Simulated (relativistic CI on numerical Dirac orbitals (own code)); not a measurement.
## Energy levels of Lv LXVIII

These numbers are calculated, not measured: Dirac-Coulomb-Breit CI, KLI orbitals optimised for each configuration, QED by a radiative potential, unscaled Slater integrals (own radial code, finite nucleus).

Configuration list (outside the closed core [Ar] 3d10): 4s2.4p6.4d10.4f3, 4s2.4p6.4d9.4f4, 4s2.4p6.4d10.4f2.5s, 4s2.4p5.4d10.4f4, 4s2.4p6.4d10.4f.5s2, 4s2.4p6.4d10.4f2.5p, 4s2.4p4.4d10.4f5, 4s2.4p6.4d9.4f3.5s, 4s.4p6.4d10.4f4, 4s2.4p6.4d10.4f.5s.5p, 4s2.4p6.4d9.4f2.5s2, 4s2.4p6.4d10.4f2.5d, 4s2.4p6.4d9.4f3.5p, 4s2.4p6.4d10.4f.5s.5d, 4s2.4p6.4d10.4f.5p2, 4s2.4p6.4d10.4f2.5f, 4s2.4p6.4d10.4f2.5g, 4s2.4p6.4d10.4f.5p.5d, 4p6.4d10.4f5, 4s2.4p5.4d10.4f3.5s, 4s2.4p6.4d10.4f2.6s, 4s2.4p5.4d10.4f2.5s2, 4s2.4p6.4d10.4f.5d2, 4s2.4p6.4d10.4f2.6p, 4s2.4p6.4d10.4f2.6d, 4s2.4p6.4d10.4f2.6g, 4s.4p6.4d10.4f2.5s2, 4s2.4p6.4d10.4f2.7s, 4p6.4d10.4f4.5s. Levels of other configurations are missing.

| No. | Configuration | Term | J | E (10³ cm⁻¹) | % | Next component (%) | Landé g |
| --- | --- | --- | --- | --- | --- | --- | --- |
| 41 | 4s2.4p6.4d10.4f3 | 2F° | 7/2 | 1556.3 | 60 | 19 2G° | 1.115 |
| 42 | 4d9.4f4(3H) | 4H | 9/2 | 3429.6 | 21 | 16 2H | 0.953 |
| 43 | 4d9.4f4(3H) | 4H | 7/2 | 3459.1 | 21 | 20 4G | 0.862 |
| 44 | 4d9.4f4(3H) | 4I | 11/2 | 3478.4 | 19 | 19 2I | 0.949 |
| 45 | 4d9.4f4(3H) | 4G | 5/2 | 3491.0 | 24 | 18 4F | 0.792 |
| 46 | 4d9.4f4(3H) | 4F | 3/2 | 3504.6 | 30 | 24 6G | 0.688 |
| 47 | 4d9.4f4(3F) | 4P | 1/2 | 3513.4 | 37 | 20 4D | 1.667 |
| 48 | 4d9.4f4(3H) | 2K | 13/2 | 3526.4 | 23 | 18 4L | 0.956 |
| 49 | 4d9.4f4(3H) | 4F | 3/2 | 3534.2 | 24 | 17 6G | 0.876 |
| 50 | 4d9.4f4(3F) | 4F | 5/2 | 3541.8 | 17 | 17 2D | 1.088 |
| 51 | 4d9.4f4(1D) | 2G | 9/2 | 3565.7 | 19 | 18 2H | 1.022 |
| 52 | 4d9.4f4(1D) | 2F | 7/2 | 3605.7 | 17 | 17 4G | 1.057 |
| 53 | 4d9.4f4(1S) | 2D | 5/2 | 3742.7 | 18 | 17 4D | 1.197 |
| 54 | 4d9.4f4(5I) | 6I | 11/2 | 3814.6 | 25 | 24 4H | 1.078 |
| 55 | 4d9.4f4(3F) | 4F | 9/2 | 3847.1 | 20 | 12 4G | 1.123 |
| 56 | 4d9.4f4(5I) | 6K | 13/2 | 3848.8 | 24 | 22 4I | 1.058 |
| 57 | 4d9.4f4(5I) | 4I | 9/2 | 3861.4 | 28 | 21 6H | 0.954 |
| 58 | 4d9.4f4(5F) | 6P | 3/2 | 3870.9 | 27 | 21 6D | 1.778 |
| 59 | 4d9.4f4(3F) | 4F | 7/2 | 3872.9 | 21 | 17 6F | 1.187 |
| 60 | 4d9.4f4(5G) | 6F | 5/2 | 3875.9 | 22 | 15 4D | 1.271 |
| 61 | 4d9.4f4(3H) | 4K | 15/2 | 3879.2 | 24 | 19 4L | 1.048 |
| 62 | 4d9.4f4(5I) | 4H | 7/2 | 3886.7 | 25 | 17 6G | 0.894 |
| 63 | 4d9.4f4(5I) | 4G | 5/2 | 3889.8 | 26 | 25 6H | 0.789 |
| 64 | 4d9.4f4(5I) | 4K | 11/2 | 3895.2 | 35 | 13 2I | 0.952 |
| 65 | 4s2.4p6.4d9.4f4 | 2I | 13/2 | 3896.6 | 21 | 21 2K | 1.013 |
| 66 | 4d9.4f4(3K) | 4M | 19/2 | 3902.7 | 24 | 22 2M | 1.035 |
| 67 | 4d9.4f4(3K) | 4L | 17/2 | 3903.3 | 25 | 20 4M | 1.044 |
| 68 | 4d9.4f4(1L) | 2N | 21/2 | 3903.9 | 32 | 22 2O | 1.029 |
| 69 | 4d9.4f4(3K) | 4H | 7/2 | 3905.3 | 29 | 21 2G | 0.934 |
| 70 | 4d9.4f4(5I) | 4L | 15/2 | 3918.9 | 25 | 19 2K | 1.042 |
| 71 | 4d9.4f4(3M) | 4L | 13/2 | 3922.5 | 25 | 20 2K | 0.976 |
| 72 | 4d9.4f4(5I) | 6G | 5/2 | 3923.1 | 40 | 16 2F | 0.962 |
| 73 | 4d9.4f4(3G) | 2H | 9/2 | 3923.7 | 27 | 21 4H | 0.960 |
| 74 | 4d9.4f4(3F) | 4G | 11/2 | 3924.2 | 17 | 14 2I | 1.068 |
| 75 | 4s2.4p6.4d9.4f4 | 2D | 3/2 | 3926.0 | 19 | 18 6G | 0.969 |
| 76 | 4d9.4f4(3F) | 4D | 1/2 | 3927.4 | 30 | 21 6F | 0.830 |
| 77 | 4d9.4f4(3P) | 4D | 7/2 | 3930.0 | 21 | 19 2F | 1.165 |
| 78 | 4s2.4p6.4d9.4f4 | 2K | 15/2 | 3930.4 | 19 | 18 4K | 1.040 |
| 79 | 4d9.4f4(3F) | 4D | 5/2 | 3934.9 | 24 | 17 4F | 1.157 |
| 80 | 4d9.4f4(3F) | 4F | 7/2 | 3935.5 | 21 | 17 6G | 1.128 |
| 81 | 4d9.4f4(3F) | 4H | 11/2 | 3939.2 | 20 | 19 4I | 1.040 |
| 82 | 4d9.4f4(5I) | 4L | 13/2 | 3942.9 | 20 | 18 4H | 1.028 |
| 83 | 4d9.4f4(1G) | 2D | 3/2 | 3945.6 | 23 | 21 4D | 1.030 |
| 84 | 4d9.4f4(3F) | 4H | 11/2 | 3951.3 | 19 | 18 4I | 1.019 |
| 85 | 4d9.4f4(3K) | 4H | 9/2 | 3954.4 | 22 | 19 4I | 0.979 |

Energies count from the lowest computed level; ° marks odd parity. Percentages are summed over parent terms; the parents shown are those of the largest component, closed shells are left out there.

The mean weight of the leading LS term, summed over parents, in these 45 levels is 25 %, and that of the leading jj configuration (from the same eigenvectors) 97 %, so jj coupling describes them better and the LS labels are nominal.

At this charge energies of transitions that change n are usually good to better than 1 %, and those within a shell (Δn = 0) to a few per cent.

LS names give the leading component of a level, which can be under half, so a name can repeat, a term be missing and a line seem to break the LS rules.

Timing: the run behind this took 15 s (wall time) on one thread (processor not recorded).
